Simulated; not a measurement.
Reactions of `BB1CN1`.

Program: an electronic-structure code. Geometries: PBE0-D4/def2-TZVP. ΔE: electronic, gas phase. CCSD(T)/CBS is the MP2 limit (def2-TZVPP, def2-QZVPP) plus CCSD(T) − MP2 in def2-TZVPP, frozen cores. This one scheme is used for every species. Elements past krypton have def2 core potentials. For Br, In outer-core shells are correlated without core-valence functions, which leaves a few kJ/mol of doubt a bond. Scalar relativity is left out up to krypton. One conformer a species, not always the lowest. Close contacts that the SMILES don't draw, and that count in the energies: Cl···B 2.25 Å in `B[SiH2][SiH](C)Cl`; Cl···B 2.15 Å in `BC(F)Cl`; Br···B 2.28 Å in `BC(C)Br`.

**Question.** Order these by ΔE at CCSD(T)/CBS, lowest first. (Best estimate.)
A. `BB1CN1` + `BC(C)Br` → `BC(B)C` + `BrB1CN1`
B. `BB1CN1` + `C[SiH2][SiH](C)Cl` → `CB1CN1` + `B[SiH2][SiH](C)Cl`
C. `BB1CN1` + `C[SiH2]O` → `BO[SiH2]C` + `B1CN1`
D. `BB1CN1` + `F[CH](F)[InH2]` → `[InH2][B]1CN1` + `BC(F)F`
E. `BB1CN1` + `BC(=C)O` → `BC(B)=C` + `OB1CN1`
F. `BB1CN1` + `FCCl` → `B1CN1` + `BC(F)Cl`
G. `BB1CN1` + `C=C[SiH](F)OC` → `BO[SiH](F)C=C` + `CB1CN1`

**Answer.** G (-242.5 kJ/mol), E (-169.2 kJ/mol), C (-142.2 kJ/mol), A (-107.3 kJ/mol), D (-38.4 kJ/mol), F (-10.3 kJ/mol), B (+12.1 kJ/mol).

Largest T1 diagnostic: 0.015, for `BB1CN1`.

Wall-clock times of runs on species here: PBE0-D4/def2-TZVP vibrational analysis (15 runs), 9.5 s to 6.5 min each. They ran on 2 to 4 threads of various AMD EPYC, Arm Neoverse and Intel Xeon processors (where recorded). Some shared hosts; development build.
